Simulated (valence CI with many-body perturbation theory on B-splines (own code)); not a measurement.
## E1 transitions of Rn53+

Computed by configuration interaction combined with many-body perturbation theory (CI+MBPT): five valence electrons over a frozen Dirac-Fock core [Ar] 3d10, a basis of 11 s, 11 p, 10 d, 8 f, 5 g, 2 h functions for each j, with the one-electron correlation potential Σ1 (screened to all orders), the two-electron term Σ2, the three-electron term Σ3, Breit, model QED; selected single and double excitations, second order for the rest, scaled by the run's own slope (own B-spline code, finite nucleus).

The last digits are not significant, and no measured levels were compared; by estimate large intervals hold to a few tenths of a per cent, small ones and those within an open d or f shell to about a per cent. Among the levels kept, up to 2100 cm⁻¹ of a level comes from second order outside the variational space, and about a tenth of that is noise between levels of different J, which matters for small intervals.

Lines 201 to 250 of 588 in falling wavelength, among levels below 6945.8 × 10³ cm⁻¹, chosen from the strongest by gf and those to the six lowest levels. Wavelengths and rates use the calculated energies. Electric multipoles are in the length gauge with retardation, E1 and E2 with the static RPA response of the core. Weak lines are less certain than strong ones. Lines between different terms over intervals too small for the method are left out, as are lines whose strength nearly cancels. The highest levels of a list are the least certain.

Levels are named by their leading jj configuration (3d3/2^4 stands for four electrons in 3d with j = 3/2), which in mixed levels can hold well under half, so a name can repeat and another be missing. Letters in brackets count levels of one name in rising energy.

```tsv
λ vac (nm)	Upper	Lower	A (s⁻¹)	S (a.u.) with core polarisation	S without
4.945	(4s^2 4p1/2 4d5/2^2) J=1/2	(4s^2 4p1/2 4p3/2 4d5/2) J=1/2	2.79e+11	3.33e-02	3.48e-02
4.944	(4s^2 4p1/2 4d3/2 4d5/2) J=5/2 [a]	(4s^2 4p1/2 4p3/2 4d3/2) J=3/2 [a]	1.70e+11	6.10e-02	6.39e-02
4.939	(4s^2 4p1/2^2 4d5/2) J=5/2	(4s^2 4p1/2^2 4p3/2) J=3/2	4.58e+11	1.63e-01	1.71e-01
4.935	(4s^2 4p1/2 4p3/2 4d5/2) J=5/2 [a]	(4s^2 4p1/2 4p3/2^2) J=3/2	8.20e+10	2.92e-02	3.05e-02
4.935	(4s^2 4p1/2 4d3/2 4d5/2) J=3/2 [b]	(4s^2 4p1/2 4p3/2 4d3/2) J=1/2 [b]	2.36e+11	5.59e-02	5.86e-02
4.933	(4s 4p1/2^2 4d3/2 4d5/2) J=5/2 [a]	(4s 4p1/2^2 4p3/2 4d3/2) J=3/2 [a]	2.33e+11	8.29e-02	8.69e-02
4.932	(4s 4p1/2 4p3/2^2 4d5/2) J=3/2 [b]	(4s 4p1/2 4p3/2^3) J=5/2	2.07e+11	4.90e-02	5.14e-02
4.930	(4s 4p1/2^2 4p3/2 4d5/2) J=1/2	(4s 4p1/2^2 4p3/2^2) J=1/2	5.69e+11	6.73e-02	7.05e-02
4.926	(4s^2 4p1/2 4d3/2 4d5/2) J=5/2 [a]	(4s^2 4p1/2 4p3/2 4d3/2) J=5/2 [a]	2.48e+11	8.79e-02	9.21e-02
4.921	(4s 4p1/2^2 4d5/2^2) J=1/2	(4s 4p1/2^2 4p3/2 4d5/2) J=1/2	2.80e+11	3.30e-02	3.45e-02
4.917	(4s 4p1/2^2 4d3/2 4d5/2) J=5/2 [a]	(4s 4p1/2^2 4p3/2 4d3/2) J=5/2 [a]	1.01e+11	3.55e-02	3.71e-02
4.913	(4s^2 4p1/2 4d3/2 4d5/2) J=3/2 [b]	(4s^2 4p1/2 4p3/2 4d3/2) J=3/2 [b]	1.69e+11	3.97e-02	4.15e-02
4.908	(4s^2 4p1/2 4d5/2^2) J=1/2	(4s^2 4p1/2 4p3/2 4d5/2) J=3/2 [b]	7.65e+11	8.93e-02	9.35e-02
4.905	(4s 4p1/2^2 4p3/2 4d5/2) J=3/2 [b]	(4s 4p1/2^2 4p3/2^2) J=3/2	7.04e+10	1.64e-02	1.72e-02
4.903	(4s 4p1/2^2 4d5/2^2) J=9/2	(4s 4p1/2^2 4p3/2 4d5/2) J=7/2 [a]	5.35e+11	3.11e-01	3.26e-01
4.900	(4s 4p1/2^2 4p3/2 4f7/2) J=5/2 [b]	(4s 4p1/2^2 4p3/2 4d5/2) J=5/2 [a]	3.16e+11	1.10e-01	1.15e-01
4.897	(4s 4p1/2 4p3/2^2 4d5/2) J=3/2 [a]	(4s 4p1/2 4p3/2^3) J=3/2 [a]	2.43e+11	5.63e-02	5.90e-02
4.888	(4s^2 4p1/2 4p3/2 4d5/2) J=3/2 [b]	(4s^2 4p1/2 4p3/2^2) J=1/2	5.15e+11	1.19e-01	1.24e-01
4.885	(4s 4p1/2 4p3/2^2 4d5/2) J=3/2 [d]	(4s 4p1/2 4p3/2^3) J=3/2 [b]	5.07e+11	1.17e-01	1.22e-01
4.883	(4s 4p1/2 4p3/2^2 4d5/2) J=1/2 [c]	(4s 4p1/2 4p3/2^3) J=3/2 [b]	3.57e+11	4.10e-02	4.30e-02
4.878	(4s^2 4p1/2 4d3/2 4d5/2) J=3/2 [a]	(4s^2 4p1/2 4p3/2 4d3/2) J=1/2 [a]	1.53e+11	3.52e-02	3.69e-02
4.876	(4s^2 4p1/2 4d3/2 4d5/2) J=3/2 [a]	(4s^2 4p1/2 4p3/2 4d3/2) J=3/2 [a]	3.48e+11	7.97e-02	8.35e-02
4.876	(4s 4p1/2^2 4d3/2 4d5/2) J=3/2 [a]	(4s 4p1/2^2 4p3/2 4d3/2) J=1/2 [a]	3.06e+11	7.00e-02	7.33e-02
4.871	(4s 4p1/2^2 4d3/2 4d5/2) J=3/2 [a]	(4s 4p1/2^2 4p3/2 4d3/2) J=3/2 [a]	1.56e+11	3.55e-02	3.71e-02
4.867	(4s 4p1/2^2 4p3/2 4d5/2) J=3/2 [b]	(4s 4p1/2^2 4p3/2^2) J=1/2	4.31e+11	9.81e-02	1.03e-01
4.863	(4s 4p1/2 4p3/2^2 4d5/2) J=5/2 [c]	(4s 4p1/2 4p3/2^3) J=5/2	2.53e+11	8.61e-02	9.02e-02
4.860	(4s 4p1/2 4p3/2^2 4d5/2) J=3/2 [d]	(4s 4p1/2 4p3/2^3) J=1/2	1.15e+11	2.61e-02	2.73e-02
4.859	(4s^2 4p1/2 4d3/2 4d5/2) J=3/2 [a]	(4s^2 4p1/2 4p3/2 4d3/2) J=5/2 [a]	7.61e+10	1.72e-02	1.81e-02
4.857	(4s 4p1/2 4p3/2^2 4d5/2) J=1/2 [c]	(4s 4p1/2 4p3/2^3) J=1/2	4.96e+11	5.61e-02	5.88e-02
4.852	(4s^2 4p1/2 4p3/2 4d5/2) J=1/2	(4s^2 4p1/2 4p3/2^2) J=1/2	7.11e+11	8.02e-02	8.40e-02
4.849	(4s^2 4p1/2 4d3/2 4d5/2) J=1/2	(4s^2 4p1/2 4p3/2 4d3/2) J=1/2 [a]	5.01e+11	5.64e-02	5.91e-02
4.848	(4s 4p1/2^2 4p3/2 4d5/2) J=5/2 [b]	(4s 4p1/2^2 4p3/2^2) J=3/2	8.84e+11	2.98e-01	3.13e-01
4.847	(4s 4p1/2^2 4d5/2^2) J=7/2	(4s 4p1/2^2 4p3/2 4d5/2) J=7/2 [b]	1.50e+11	6.76e-02	7.08e-02
4.847	(4s^2 4p1/2 4d3/2 4d5/2) J=1/2	(4s^2 4p1/2 4p3/2 4d3/2) J=3/2 [a]	1.44e+11	1.62e-02	1.70e-02
4.841	(4s^2 4p1/2 4p3/2 4f5/2) J=5/2 [b]	(4s^2 4p1/2 4p3/2 4d3/2) J=3/2 [b]	3.88e+11	1.30e-01	1.36e-01
4.839	(4s 4p1/2^2 4p3/2 4d5/2) J=7/2 [a]	(4s 4p1/2^2 4p3/2^2) J=5/2	5.27e+11	2.36e-01	2.47e-01
4.836	(4s 4p1/2 4p3/2^2 4d5/2) J=5/2 [b]	(4s 4p1/2 4p3/2^3) J=3/2 [a]	2.20e+11	7.36e-02	7.71e-02
4.829	(4s 4p1/2^2 4p3/2 4d5/2) J=3/2 [a]	(4s 4p1/2^2 4p3/2^2) J=5/2	8.34e+10	1.86e-02	1.95e-02
4.827	(4s 4p1/2 4p3/2^2 4d5/2) J=5/2 [d]	(4s 4p1/2 4p3/2^3) J=5/2	8.42e+10	2.80e-02	2.94e-02
4.821	(4s 4p1/2^2 4d5/2^2) J=5/2	(4s 4p1/2^2 4p3/2 4d5/2) J=3/2 [a]	5.11e+10	1.69e-02	1.77e-02
4.811	(4s 4p1/2^2 4d5/2^2) J=5/2	(4s 4p1/2^2 4p3/2 4d5/2) J=7/2 [a]	6.42e+10	2.12e-02	2.22e-02
4.810	(4s^2 4p1/2 4p3/2 4f5/2) J=3/2 [b]	(4s^2 4p1/2 4p3/2 4d3/2) J=1/2 [b]	2.22e+11	4.87e-02	5.10e-02
4.807	(4s^2 4p1/2 4p3/2 4f7/2) J=7/2 [a]	(4s^2 4p1/2 4p3/2 4d3/2) J=5/2 [b]	1.52e+11	6.66e-02	6.97e-02
4.806	(4s^2 4p1/2 4p3/2 4d5/2) J=5/2 [b]	(4s^2 4p1/2 4p3/2^2) J=5/2	1.87e+11	6.16e-02	6.46e-02
4.787	(4s^2 4p1/2 4p3/2 4d5/2) J=7/2 [b]	(4s^2 4p1/2 4p3/2^2) J=5/2	9.57e+11	4.14e-01	4.34e-01
4.780	(4s^2 4p1/2 4p3/2 4f5/2) J=1/2	(4s^2 4p1/2 4p3/2 4d3/2) J=1/2 [b]	2.10e+11	2.27e-02	2.37e-02
4.775	(4s 4p1/2^2 4p3/2 4f5/2) J=3/2 [a]	(4s 4p1/2^2 4p3/2 4d3/2) J=3/2 [b]	9.37e+10	2.02e-02	2.11e-02
4.758	(4s 4p1/2 4p3/2^2 4d5/2) J=5/2 [f]	(4s 4p1/2 4p3/2^3) J=3/2 [b]	1.19e+12	3.79e-01	3.97e-01
4.743	(4s 4p1/2^2 4d5/2^2) J=3/2	(4s 4p1/2^2 4p3/2 4d5/2) J=3/2 [a]	2.44e+11	5.15e-02	5.39e-02
4.736	(4s^2 4p3/2^2 4d5/2) J=3/2	(4s^2 4p3/2^3) J=3/2	1.15e+12	2.41e-01	2.53e-01
```

Timing: the calculation behind this took 7.1 min of wall time on one thread of Intel Xeon Platinum 8259CL (Skylake/Cascade Lake). The host was shared with other jobs, which can slow a run.
